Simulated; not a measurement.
Reactions of `CNB(F)[SiH2]Cl`.

Calculated with an electronic-structure code (gas phase, PBE0-D4/def2-TZVP geometries, no zero-point term in ΔE). CCSD(T)/CBS is the MP2 limit (def2-TZVPP, def2-QZVPP) plus CCSD(T) − MP2 in def2-TZVPP, frozen cores. This one scheme is used for every species. For V outer-core shells are correlated without core-valence functions, which leaves a few kJ/mol of doubt a bond. Scalar relativity is left out up to krypton. Each species was taken in one conformer, which may not be the lowest.

Task: Order these by ΔE at CCSD(T)/CBS, lowest first. (Estimate.)
A. `CNB(F)[SiH2]Cl` + `CC(O)CO` → `OCB(F)[SiH2]Cl` + `CNC(C)O`
B. `CNB(F)[SiH2]Cl` + `[NH]=[V]([F])([F])[F]` → `C[N]=[V]([F])([F])[F]` + `NB(F)[SiH2]Cl`
C. `CNB(F)[SiH2]Cl` + `NC(F)[SiH3]` → `NC([SiH3])[SiH2]Cl` + `CNB(F)F`
D. `CNB(F)[SiH2]Cl` + `CO[SiH2]S` → `CO[SiH2]S[SiH2]Cl` + `CNBF`

Result: C (-2.13 eV), D (-0.87 eV), B (-0.44 eV), A (+1.82 eV).

Largest T1 diagnostic: 0.029, for `[NH]=[V]([F])([F])[F]`, so its coupled-cluster energy is less sure.

Wall-clock times of runs on species here: PBE0-D4/def2-TZVP vibrational analysis (8 runs), 42 s to 3.3 min each. They ran on 2 to 8 threads of various AMD EPYC and Arm Neoverse processors (where recorded), plus one NVIDIA H100 GPU for one of the runs. Some shared hosts and GPUs; development build.
